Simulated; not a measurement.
`F[SiH](F)C[O][AlH2]` + `[SiH3]S` → `[AlH2][O]CS[SiH3]` + `F[SiH2]F`  (substitution at a C–Si bond)

Calculated with an electronic-structure code (gas phase, PBE0-D4/def2-TZVP geometries, no zero-point term in ΔE). CBS: MP2 limit from def2 TZ/QZ plus the TZ coupled-cluster correction, frozen cores. This one scheme is used for every species. DFT in def2-TZVPP. One conformer a species, not always the lowest. Close contacts that the SMILES don't draw, and that count in the energies: S···Al 2.50 Å in `[AlH2][O]CS[SiH3]`.

`F[SiH](F)C[O][AlH2]`:

```xyz
11

F     2.105   -0.625   -2.138
Si    1.134   -0.989   -0.932
F     1.943   -1.943    0.045
C     0.623    0.567   -0.037
O    -0.322    0.207    0.943
Al   -1.941    0.621    1.220
H    -0.017   -1.750   -1.460
H     0.228    1.300   -0.756
H     1.496    1.034    0.435
H    -2.623   -0.057    2.467
H    -2.625    1.634    0.213
```

`[SiH3]S`:

Z-matrix (Å, degrees):
```
Si
S 1 2.137
H 1 1.485 2 111.6
H 1 1.485 2 111.6 3 -122.0
H 1 1.482 2 104.8 3 119.0
H 2 1.344 1 94.7 3 60.9
```

`[AlH2][O]CS[SiH3]`:

```xyz
12

Al    0.889    1.603    0.213
O     0.027    1.278   -1.303
C     0.146   -0.041   -1.572
S     0.950   -0.880   -0.056
Si   -0.822   -1.234    1.130
H     2.357    2.187    0.090
H    -0.016    1.868    1.493
H    -0.809   -0.550   -1.751
H     0.848   -0.278   -2.381
H    -1.840   -0.226    0.757
H    -1.312   -2.602    0.831
H    -0.418   -1.125    2.550
```

`F[SiH2]F`:

```xyz
5

F     1.269   -0.761   -0.475
Si   -0.016    0.003    0.052
F    -0.747    0.652   -1.197
H    -0.926   -0.980    0.668
H     0.419    1.086    0.953
```

```csv
level,ΔE (kcal/mol),difference from CCSD(T)/CBS
r2SCAN-D4,0.7,-1.3
ωB97X-V,2.8,0.8
B2PLYP,4.4,2.4
r2SCAN,1.0,-1.0
PBE0,2.0,0.0
SCS-MP2/def2-TZVPP,2.6,0.6
CCSD(T)/def2-TZVPP,2.6,0.6
HF/CBS(def2),8.1,6.1
MP2/CBS(def2),0.8,-1.2
CCSD/CBS(def2),3.8,1.8
CCSD(T)/CBS,2.0,0
```

Largest T1 diagnostic among the species: 0.013.

In def2-TZVPP, CCSD(T) changes the Hartree–Fock value by −5.5 kcal/mol (the triples alone add −1.8 kcal/mol) and MP2 changes it by −6.7 kcal/mol. The D4 term adds −2.6 kcal/mol with B3LYP and −1.3 kcal/mol with PBE0; it sums over pairs of atoms, weighted by their polarisabilities, and B3LYP, whose exchange is more repulsive, gets the larger term.

B3LYP here is the variant with VWN-RPA as its local correlation; programs differ in this.

CCSD(T)/CBS has its own doubt, a few kJ/mol and more with outer-core shells, so smaller differences from it don't rank the levels.

Wall-clock times of runs on species here (5 to 12 atoms): PBE0-D4/def2-TZVPP single point (4 runs), 0.6 to 4.9 s each; r2SCAN-D4/def2-TZVPP single point (4 runs), 1.1 to 7.5 s each; wB97X-V/def2-TZVPP single point (4 runs), 1.4 to 12 s each; PBE0-D4/def2-TZVP vibrational analysis (2 runs), 4.1 to 28 s each; PBE0-D4/def2-TZVP relaxation (4 runs), 2.6 to 81 s each; CCSD(T)/def2-TZVPP single point (4 runs), 1.7 s to 5.3 min each. They ran on 2 to 4 threads of Arm Neoverse V1 or Arm Neoverse V2 (where recorded). Some hosts were shared, so the times are rough. The program was a development build.
